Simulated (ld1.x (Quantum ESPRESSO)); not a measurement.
**Which change was made? (U, ultrasoft)**

ld1.x (Quantum ESPRESSO) 7.5 input, shortened:

```
&input
   title='U', zed=92., rel=1, dft='PZ', iswitch=3,
   config='[Rn] 5f3 6d1 7s1 7p0'
 /
 &inputp
   pseudotype=3, tm=.true., lloc=-1, rcloc=1.90,
   nlcc=.true., new_core_ps=.true., rcore=1.75,
   which_augfun='PSQ', rmatch_augfun=1.25
 /
8
6S  1  0   2.00   0.00  2.20  2.50  0.0
7S  2  0   1.00   0.00  2.20  2.50  0.0
6P  2  1   6.00   0.00  2.80  3.05  0.0
7P  3  1   0.00   0.00  2.80  3.05  0.0
6D  3  2   1.00   0.00  2.85  3.40  0.0
6D  3  2   0.00   3.30  2.85  3.40  0.0
5F  4  3   3.00   0.00  1.75  1.90  0.0
5F  4  3   0.00   1.10  1.75  1.90  0.0
 &test
   configts(1)='5f3 6s2 6p6 6d1 7s1 7p0'
 /
```

Cutoffs, loose and tight: the cutoffs (Ry, on a coarse ladder) from which the occupation-weighted sum of valence levels, in a spherical-Bessel basis at the reference potential, stays within 10 and 1 mRy of its value at 400 Ry. They do not see the model core or the augmentation charge, which bear on the density cutoff. Test errors are all-electron minus pseudo excitation energies from the reference, over the configurations 5f3 6s2 6p6 6d1 7s2 7p0; 5f3 6s2 6p6 6d1 7s0 7p0; 5f3 6s2 6p6 6d0 7s0 7p0; 5f3 6s2 6p6 6d1 7s0 7p2; 5f3 6s2 6p6 6d1 7s0 7p1; 5f4 6s2 6p6 6d1 7s0 7p0; 5f2 6s2 6p6 6d1 7s2 7p0 (two spin-polarised tests are not counted in the largest error); variants that change the core or the reference have their own tests. The largest error is taken over the tests solved by every variant that gives reliable tests at all, those not shown here included: 5f3 6s2 6p6 6d0 7s0 7p0; 5f3 6s2 6p6 6d1 7s0 7p0; 5f3 6s2 6p6 6d1 7s0 7p1; 5f3 6s2 6p6 6d1 7s0 7p2; 5f3 6s2 6p6 6d1 7s2 7p0.

The base gives: outcome: generated, overlap not positive; bound ghosts: not determined (overlap not positive); largest test error (meV): -4.8.

Q: After one change the result is: outcome: generated; cutoff, loose: 35 Ry; cutoff, tight: 55 Ry; bound ghosts: none; largest test error (meV): -11. Which change was it?
A. augmentation built from norm-conserving waves at rcut, not smoothed further
B. type PAW; local potential all-electron potential smoothed inside 1.45 bohr (lloc = -1); augmentation PSQ, inside the norm-conserving radii
C. local potential all-electron potential smoothed inside 2.25 bohr (lloc = -2)

A: C. The others give: type PAW; local potential all-electron potential smoothed inside 1.45 bohr (lloc = -1); augmentation PSQ, inside the norm-conserving radii → outcome: failed: new_paw_hamiltonian: negative rho | augmentation built from norm-conserving waves at rcut, not smoothed further → outcome: failed: chargeps: negative rho. A file whose overlap is not positive is unfit for use, and its test errors describe a broken file.

Cost: 4 timed runs behind this (2 unconverged or failed) lasted 0.88 to 4.4 s of wall time each, on one thread (processor not recorded).
